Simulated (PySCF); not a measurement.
Unrelated species, one level of theory. Computed with PySCF 2.14.0, density-fitted response routines, TDDFT wB97X-D/def2-SVPD, vertical, gas phase, core orbitals frozen in the response. Geometries: PBE0-D3(BJ)/def2-SVP; one conformer of each isolated species. Triplets are in the Tamm–Dancoff approximation. Atoms past krypton carry core potentials; spin–orbit coupling is left out.

Question: Rank by computed HOMO energy, lowest first.
A. `OC[C@@H]1O[C@@H]1F`
B. `N#Cc1coc(F)cc1=S`
C. `[O]=[Cr](=[O])([F])[F]`
D. `CCC(C#N)CC`
E. `CSc1ccccn1`
F. `[SH2]->[In]([Cl])([Cl])[Cl]`
G. `CS[C@@H](F)[C@H](C)CC#N`

Answer: C (-12.69 eV), D (-11.05 eV), F (-10.89 eV), A (-10.21 eV), G (-8.97 eV), B (-8.64 eV), E (-8.02 eV).

```json
{"SMILES": "[O]=[Cr](=[O])([F])[F]", "HOMO (eV)": "-12.69", "first f ≥ 0.01 (nm)": "195", "S1 (eV)": "3.54", "T1 (eV)": "2.94", "α (au)": "37.3", "S1 mainly": "H→L+1 (97%)"}
{"SMILES": "CCC(C#N)CC", "HOMO (eV)": "-11.05", "first f ≥ 0.01 (nm)": "136", "S1 (eV)": "7.69", "T1 (eV)": "–", "α (au)": "76.3", "S1 mainly": "H→L+1 (21%)"}
{"SMILES": "[SH2]->[In]([Cl])([Cl])[Cl]", "HOMO (eV)": "-10.89", "first f ≥ 0.01 (nm)": "217", "S1 (eV)": "5.56", "T1 (eV)": "5.24", "α (au)": "99.3", "S1 mainly": "H→L (91%)"}
{"SMILES": "OC[C@@H]1O[C@@H]1F", "HOMO (eV)": "-10.21", "first f ≥ 0.01 (nm)": "145", "S1 (eV)": "7.68", "T1 (eV)": "7.37", "α (au)": "44.3", "S1 mainly": "H→L (59%)"}
{"SMILES": "CS[C@@H](F)[C@H](C)CC#N", "HOMO (eV)": "-8.97", "first f ≥ 0.01 (nm)": "181", "S1 (eV)": "5.79", "T1 (eV)": "–", "α (au)": "95.9", "S1 mainly": "H→L (65%)"}
{"SMILES": "N#Cc1coc(F)cc1=S", "HOMO (eV)": "-8.64", "first f ≥ 0.01 (nm)": "290", "S1 (eV)": "2.53", "T1 (eV)": "–", "α (au)": "102.5", "S1 mainly": "H→L (93%)"}
{"SMILES": "CSc1ccccn1", "HOMO (eV)": "-8.02", "first f ≥ 0.01 (nm)": "258", "S1 (eV)": "4.81", "T1 (eV)": "3.92", "α (au)": "98.8", "S1 mainly": "H→L (91%)"}
```

H and L stand for HOMO and LUMO; a dash means that no computed state gives the value.

Time and hardware: 7 timed runs behind this (TDDFT wB97X-D/def2-SVPD; inputs of 5 to 19 atoms) took 12 s to 2.8 min of wall time each (median 84 s), on one thread of various Arm Neoverse processors (where recorded). Some hosts were shared, so the times are rough.
